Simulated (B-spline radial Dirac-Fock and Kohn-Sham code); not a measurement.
## No²⁺: eigenvalues, ΔSCF and the reference

System: the No²⁺ ion in the configuration [Rn] 5f14.

The density-functional columns are spherical, spin-unpolarised Dirac-Kohn-Sham results without Breit or QED terms: −ε is minus the orbital energy of the initial state and ΔSCF the difference of two total energies. The reference in the last column comes from multi-electron Dirac-Fock with separately optimised hole states, Breit and Lamb-shift corrections added in first order. All numbers are from a B-spline atomic structure program, in eV; a selection of levels is shown. For the 1s level of heavy atoms much of the gap between ΔSCF and the reference is the Breit and QED part, -1065.5 eV here; for other levels the error of the functional can be larger.

| level | LDA −ε | LDA ΔSCF | PBE −ε | PBE ΔSCF | Dirac-Fock |
| --- | --- | --- | --- | --- | --- |
| K (1s) | 149376.7 | 150298.0 | 149482.6 | 150408.1 | 149220.1 |
| L1 (2s) | 29071.7 | 29250.5 | 29090.2 | 29268.7 | 29250.9 |
| L2 (2p1/2) | 28194.4 | 28434.4 | 28204.3 | 28444.2 | 28276.1 |
| L3 (2p3/2) | 21715.2 | 21885.9 | 21718.2 | 21888.7 | 21870.3 |
| M1 (3s) | 7578.2 | 7630.5 | 7583.1 | 7635.3 | 7704.0 |
| M2 (3p1/2) | 7163.4 | 7221.1 | 7165.7 | 7223.3 | 7258.6 |
| M3 (3p3/2) | 5630.9 | 5677.4 | 5631.4 | 5677.8 | 5731.8 |
| M4 (3d3/2) | 4975.7 | 5032.9 | 4975.4 | 5032.6 | 5050.4 |
| M5 (3d5/2) | 4685.7 | 4739.5 | 4685.3 | 4739.1 | 4764.8 |
| N1 (4s) | 2047.9 | 2069.7 | 2050.0 | 2071.7 | 2123.0 |
| N2 (4p1/2) | 1852.5 | 1874.6 | 1853.4 | 1875.5 | 1914.9 |
| N3 (4p3/2) | 1432.6 | 1451.7 | 1433.3 | 1452.3 | 1493.4 |
| N4 (4d3/2) | 1123.8 | 1143.3 | 1123.7 | 1143.2 | 1168.6 |
| N5 (4d5/2) | 1050.1 | 1068.9 | 1050.0 | 1068.8 | 1094.6 |
| N6 (4f5/2) | 642.7 | 662.9 | 642.1 | 662.3 | 665.5 |
| N7 (4f7/2) | 622.0 | 641.8 | 621.4 | 641.2 | 645.2 |
| O1 (5s) | 484.5 | 495.3 | 484.1 | 494.8 | 513.8 |
| O2 (5p1/2) | 402.3 | 412.9 | 401.7 | 412.1 | 425.6 |
| O3 (5p3/2) | 291.0 | 300.6 | 291.1 | 300.7 | 316.9 |
| O4 (5d3/2) | 170.8 | 179.9 | 170.6 | 179.7 | 187.0 |
| O5 (5d5/2) | 154.5 | 163.4 | 154.4 | 163.3 | 170.8 |
| O6 (5f5/2) | 22.32 | 30.05 | 22.02 | 29.76 | 26.14 |
| O7 (5f7/2) | 19.97 | 27.58 | 19.68 | 27.29 | 23.88 |
| P1 (6s) | 78.81 | 86.15 | 78.39 | 85.71 | 88.08 |
| P2 (6p1/2) | 54.20 | 61.17 | 53.74 | 60.68 | 59.55 |
| P3 (6p3/2) | 37.51 | 43.75 | 37.15 | 43.36 | 41.97 |

**Question.** Order the estimates of the K (1s) level by their distance from the Dirac-Fock value, nearest first.
A. LDA −ε
B. LDA ΔSCF
C. PBE −ε
D. PBE ΔSCF

**Answer.** A (156.7 eV), C (262.5 eV), B (1077.9 eV), D (1188.0 eV).

An eigenvalue near the reference for a deep level is a cancellation of errors: it lacks relaxation, carries self-interaction and omits Breit and QED terms.

Values without a named source are computed, but for edge energies of neutral atoms, which are taken from tables.
